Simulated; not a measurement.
Calculated with an electronic-structure code (gas phase, PBE0-D4/def2-TZVP geometries, no zero-point term in ΔE). CCSD(T)/CBS is the MP2 limit (def2-TZVPP, def2-QZVPP) plus CCSD(T) − MP2 in def2-TZVPP, frozen cores. This one scheme is used for every species. DFT in def2-TZVPP. HSE06 is defined as in plane-wave codes. Each species was taken in one conformer, which may not be the lowest. Close contacts that the SMILES don't draw, and that count in the energies: O···B 1.68 Å in `BCO`.

Reaction (cleavage of the Al–B bond): `OC[BH][AlH2]` + HCl → `[AlH2][Cl]` + `BCO`

(1) Is it downhill or uphill in electronic energy at CCSD(T)/CBS, and by how much? (An estimate is asked.)

(2) What do these levels give: LDA (SPW92), HSE06-D4, PBE, LC-ωPBE, MP2/def2-TZVPP, SCS-MP2/def2-TZVPP? (Best estimate.)

Largest T1 diagnostic among the species: 0.012.

Results:

(1) The calculation gave: Downhill: ΔE = -2.09 eV.

(2) The calculation gave: LDA (SPW92) -2.07, HSE06-D4 -2.02, PBE -2.01, LC-ωPBE -2.10, MP2/def2-TZVPP -2.25, SCS-MP2/def2-TZVPP -2.19 eV.

At CCSD(T), def2-SVP lies −0.10 eV from the extrapolated value and def2-TZVPP −0.01 eV. From BLYP to BHLYP (50 % exact exchange), in def2-TZVPP and without D4, ΔE moves by −0.05 eV. Leaving LDA and LC-ωPBE aside and taking each functional with its dispersion term where it has one, the values, not all of them listed here, spread over 0.18 eV, from ωB97M-V to revPBE-D4. LDA lies −0.07 eV from PBE without D4.

Wall-clock times of runs on species here (2 to 10 atoms): CCSD(T)/def2-SVP single point (4 runs), 0.1 to 3.4 s each; LC-wPBE/def2-TZVPP single point (3 runs), 0.55 to 3.3 s each; wB97M-V/def2-TZVPP single point (4 runs), 0.8 to 14 s each; PBE0-D4/def2-TZVP vibrational analysis (4 runs), 1.5 s to 2.5 min each. They ran on 2 to 4 threads of Arm Neoverse V1 or Arm Neoverse V2 (where recorded). Some hosts were shared with other jobs. The program was a development build.
